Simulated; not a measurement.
Diatomic AsF, multiplicity 3 (the spin of the measured ground state). No spin–orbit coupling. As is treated without relativity.

Seven points along R, fitted to fifth degree in 1/R; most abundant isotopes. Runs in def2 and cc sets follow the lowest solution found near the PBE0 minimum.

Programs: an electronic-structure code. Values without a source in brackets are computed.

Energies at SVWN5/def2-TZVPP:

```csv
R (Å),E (hartree)
1.619346,-2331.81619709
1.662877,-2331.82170400
1.702925,-2331.82428446
1.748197,-2331.82491763
1.793469,-2331.82363299
1.845706,-2331.82031909
1.906649,-2331.81461974
```

Task: With a reduced mass of 15.1554 u, find the minimum, the force constant and the constants.

Result: A fifth-degree polynomial in 1/R puts the minimum at r_e = 1.7388 Å with force constant 427 N/m. Then ω_e = (1/2πc)√(k/μ) = 692 cm⁻¹ and B_e = h/(8π²cμr_e²) = 0.3679 cm⁻¹; the cubic and quartic terms give α_e = 0.0025 and ω_e x_e = 3.1 cm⁻¹.
